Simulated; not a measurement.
The numbers below are computed, except where a source is named.
Bh+, 106 electrons, occupied as [Rn] 5f14 6d4 7s2 (the NIST ground configuration). Level of theory: scalar-relativistic Kohn-Sham, PBE, spin-polarised, spherical densities, point nucleus; open shells are filled with parallel spins first (spin-orbit coupling, left out, can overturn this in heavy ions); hard spherical wall at 2.5 bohr (a radial shooting solver on a logarithmic mesh with Libxc functionals).

Radial electron density D(r) = 4 pi r^2 rho(r):

| r (bohr) | D(r) (e/bohr) | spin D(r) |
|---|---|---|
| 0.001822 | 93.56 | -0.000300 |
| 0.002392 | 115.5 | -0.000359 |
| 0.003139 | 137.2 | -0.000414 |
| 0.004154 | 155.3 | -0.000466 |
| 0.005452 | 164.5 | -0.000524 |
| 0.007157 | 162.3 | -0.000629 |
| 0.009394 | 150.9 | -0.000810 |
| 0.01233 | 140.1 | -0.000869 |
| 0.01618 | 145.6 | 0.000368 |
| 0.02124 | 175.0 | 0.00684 |
| 0.02788 | 211.3 | 0.0279 |
| 0.0366 | 218.6 | 0.0782 |
| 0.04804 | 189.6 | 0.163 |
| 0.06306 | 176.0 | 0.238 |
| 0.08277 | 207.6 | 0.198 |
| 0.1086 | 210.8 | 0.0242 |
| 0.1426 | 158.3 | 0.00367 |
| 0.1872 | 152.3 | 0.316 |
| 0.2457 | 164.6 | 0.331 |
| 0.3251 | 103.6 | -0.00830 |
| 0.4267 | 64.99 | 0.544 |
| 0.5601 | 65.10 | 0.834 |
| 0.7351 | 48.37 | -0.0985 |
| 0.9649 | 29.33 | 0.806 |
| 1.267 | 18.51 | 3.61 |
| 1.662 | 11.63 | 4.02 |
| 2.182 | 2.485 | 0.871 |

D(r) has 5 maxima, at r = 0.00595, 0.0335, 0.0964, 0.229, 0.525 bohr, and minima at 0.0133, 0.0591, 0.166, 0.448 bohr, inside which lie 1.78, 10.54, 30.31, 63.11 electrons.

Timing: the calculation behind this took 0.46 s of wall time on one thread (processor not recorded).
